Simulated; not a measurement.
The numbers below are computed, except where a source is named.
Am I, 95 electrons, occupied as [Rn] 5f7 7s2 (the NIST ground configuration).

Code: a radial shooting solver on a logarithmic mesh with Libxc functionals. Model: scalar-relativistic Kohn-Sham, PBE, spin-polarised, spherical densities, point nucleus; open shells are filled with parallel spins first (spin-orbit coupling, left out, can overturn this in heavy ions).

Energy parts (eV):
total: -826971.98
kinetic: 988375.75
electron-nucleus: -2108154.24
Hartree: 306433.59
exchange-correlation: -13627.08

Orbitals (lengths in bohr, moments of r in powers of bohr; <r^-3> diverges for s and p1/2):
[
 {"orbital": "1s down", "occ.": "1", "eigenvalue (eV)": "-125660.6", "<r^2>": "0.0002380", "<r^-3>": "-", "<r^4>": "1.639e-07", "<1/r>": "130.7"},
 {"orbital": "1s up", "occ.": "1", "eigenvalue (eV)": "-125660.6", "<r^2>": "0.0002380", "<r^-3>": "-", "<r^4>": "1.639e-07", "<1/r>": "130.7"},
 {"orbital": "2s up", "occ.": "1", "eigenvalue (eV)": "-23785.19", "<r^2>": "0.003543", "<r^-3>": "-", "<r^4>": "0.00002210", "<1/r>": "30.79"},
 {"orbital": "2s down", "occ.": "1", "eigenvalue (eV)": "-23785.17", "<r^2>": "0.003543", "<r^-3>": "-", "<r^4>": "0.00002210", "<1/r>": "30.79"},
 {"orbital": "2p up", "occ.": "3", "eigenvalue (eV)": "-19507.20", "<r^2>": "0.003231", "<r^-3>": "54570", "<r^4>": "0.00002089", "<1/r>": "25.17"},
 {"orbital": "2p down", "occ.": "3", "eigenvalue (eV)": "-19507.18", "<r^2>": "0.003231", "<r^-3>": "54570", "<r^4>": "0.00002089", "<1/r>": "25.17"},
 {"orbital": "3s up", "occ.": "1", "eigenvalue (eV)": "-6065.987", "<r^2>": "0.02271", "<r^-3>": "-", "<r^4>": "0.0007787", "<1/r>": "11.31"},
 {"orbital": "3s down", "occ.": "1", "eigenvalue (eV)": "-6065.275", "<r^2>": "0.02271", "<r^-3>": "-", "<r^4>": "0.0007786", "<1/r>": "11.31"},
 {"orbital": "3p up", "occ.": "3", "eigenvalue (eV)": "-4888.676", "<r^2>": "0.02471", "<r^-3>": "13410", "<r^4>": "0.0009552", "<1/r>": "9.737"},
 {"orbital": "3p down", "occ.": "3", "eigenvalue (eV)": "-4887.927", "<r^2>": "0.02471", "<r^-3>": "13410", "<r^4>": "0.0009551", "<1/r>": "9.738"},
 {"orbital": "3d up", "occ.": "5", "eigenvalue (eV)": "-3923.113", "<r^2>": "0.02063", "<r^-3>": "1444", "<r^4>": "0.0007407", "<1/r>": "8.999"},
 {"orbital": "3d down", "occ.": "5", "eigenvalue (eV)": "-3922.529", "<r^2>": "0.02063", "<r^-3>": "1444", "<r^4>": "0.0007405", "<1/r>": "9.000"},
 {"orbital": "4s up", "occ.": "1", "eigenvalue (eV)": "-1573.291", "<r^2>": "0.1041", "<r^-3>": "-", "<r^4>": "0.01547", "<1/r>": "4.942"},
 {"orbital": "4s down", "occ.": "1", "eigenvalue (eV)": "-1572.831", "<r^2>": "0.1041", "<r^-3>": "-", "<r^4>": "0.01547", "<1/r>": "4.941"},
 {"orbital": "4p up", "occ.": "3", "eigenvalue (eV)": "-1189.527", "<r^2>": "0.1227", "<r^-3>": "3586", "<r^4>": "0.02190", "<1/r>": "4.305"},
 {"orbital": "4p down", "occ.": "3", "eigenvalue (eV)": "-1189.150", "<r^2>": "0.1227", "<r^-3>": "3585", "<r^4>": "0.02189", "<1/r>": "4.304"},
 {"orbital": "4d up", "occ.": "5", "eigenvalue (eV)": "-822.5986", "<r^2>": "0.1334", "<r^-3>": "354.3", "<r^4>": "0.02726", "<1/r>": "3.888"},
 {"orbital": "4d down", "occ.": "5", "eigenvalue (eV)": "-822.1811", "<r^2>": "0.1333", "<r^-3>": "354.2", "<r^4>": "0.02722", "<1/r>": "3.888"},
 {"orbital": "4f up", "occ.": "7", "eigenvalue (eV)": "-440.1220", "<r^2>": "0.1301", "<r^-3>": "80.30", "<r^4>": "0.02982", "<1/r>": "3.548"},
 {"orbital": "4f down", "occ.": "7", "eigenvalue (eV)": "-439.4440", "<r^2>": "0.1299", "<r^-3>": "80.29", "<r^4>": "0.02970", "<1/r>": "3.548"},
 {"orbital": "5s up", "occ.": "1", "eigenvalue (eV)": "-353.4242", "<r^2>": "0.4387", "<r^-3>": "-", "<r^4>": "0.2691", "<1/r>": "2.248"},
 {"orbital": "5s down", "occ.": "1", "eigenvalue (eV)": "-351.1462", "<r^2>": "0.4363", "<r^-3>": "-", "<r^4>": "0.2661", "<1/r>": "2.256"},
 {"orbital": "5p up", "occ.": "3", "eigenvalue (eV)": "-233.3817", "<r^2>": "0.5621", "<r^-3>": "874.8", "<r^4>": "0.4502", "<1/r>": "1.927"},
 {"orbital": "5p down", "occ.": "3", "eigenvalue (eV)": "-230.3607", "<r^2>": "0.5583", "<r^-3>": "884.3", "<r^4>": "0.4443", "<1/r>": "1.935"},
 {"orbital": "5d up", "occ.": "5", "eigenvalue (eV)": "-112.1396", "<r^2>": "0.7747", "<r^-3>": "71.14", "<r^4>": "0.9056", "<1/r>": "1.605"},
 {"orbital": "5d down", "occ.": "5", "eigenvalue (eV)": "-108.4128", "<r^2>": "0.7694", "<r^-3>": "72.14", "<r^4>": "0.8962", "<1/r>": "1.614"},
 {"orbital": "6s up", "occ.": "1", "eigenvalue (eV)": "-52.0489", "<r^2>": "2.132", "<r^-3>": "-", "<r^4>": "6.555", "<1/r>": "0.9570"},
 {"orbital": "6s down", "occ.": "1", "eigenvalue (eV)": "-48.2692", "<r^2>": "2.181", "<r^-3>": "-", "<r^4>": "6.917", "<1/r>": "0.9453"},
 {"orbital": "6p up", "occ.": "3", "eigenvalue (eV)": "-23.7955", "<r^2>": "3.389", "<r^-3>": "135.3", "<r^4>": "17.51", "<1/r>": "0.7459"},
 {"orbital": "6p down", "occ.": "3", "eigenvalue (eV)": "-20.9809", "<r^2>": "3.572", "<r^-3>": "125.8", "<r^4>": "19.81", "<1/r>": "0.7258"},
 {"orbital": "7s up", "occ.": "1", "eigenvalue (eV)": "-4.0466", "<r^2>": "18.31", "<r^-3>": "-", "<r^4>": "532.8", "<1/r>": "0.3112"},
 {"orbital": "5f up", "occ.": "7", "eigenvalue (eV)": "-3.6908", "<r^2>": "2.269", "<r^-3>": "7.248", "<r^4>": "13.77", "<1/r>": "1.018"},
 {"orbital": "7s down", "occ.": "1", "eigenvalue (eV)": "-3.5842", "<r^2>": "20.32", "<r^-3>": "-", "<r^4>": "662.1", "<1/r>": "0.2945"},
 {"orbital": "6d up", "occ.": "0", "eigenvalue (eV)": "-1.4694", "<r^2>": "15.42", "<r^-3>": "3.261", "<r^4>": "535.3", "<1/r>": "0.3789"},
 {"orbital": "7p up", "occ.": "0", "eigenvalue (eV)": "-0.9874", "<r^2>": "45.43", "<r^-3>": "6.654", "<r^4>": "3535", "<1/r>": "0.1970"},
 {"orbital": "7p down", "occ.": "0", "eigenvalue (eV)": "-0.8742", "<r^2>": "51.57", "<r^-3>": "5.652", "<r^4>": "4576", "<1/r>": "0.1851"},
 {"orbital": "6d down", "occ.": "0", "eigenvalue (eV)": "-0.7138", "<r^2>": "24.47", "<r^-3>": "2.012", "<r^4>": "1478", "<1/r>": "0.3137"},
 {"orbital": "5f down", "occ.": "0", "eigenvalue (eV)": "-0.0552", "<r^2>": "3.588", "<r^-3>": "6.615", "<r^4>": "104.9", "<1/r>": "0.9573"}
]

The highest occupied level is 7s down at -3.584 eV. Summed over all electrons, <r^2> = 96.18 bohr^2, which gives a Langevin (diamagnetic) susceptibility term of -76.2 x 10^-6 cm^3/mol. Spin moment in Bohr magnetons: 7. The density falls to 0.001 e/bohr^3 at r = 5.19 bohr. For comparison, the ionisation energy in NIST's Atomic Spectra Database is 5.974 eV (measured). In exact Kohn-Sham theory the highest level is minus the ionisation energy, but local and semilocal functionals leave it too shallow, through self-interaction and a potential that decays too fast; potentials with the right tail come closer.

Timing: the run behind this took 0.4 s on one thread (processor not recorded).
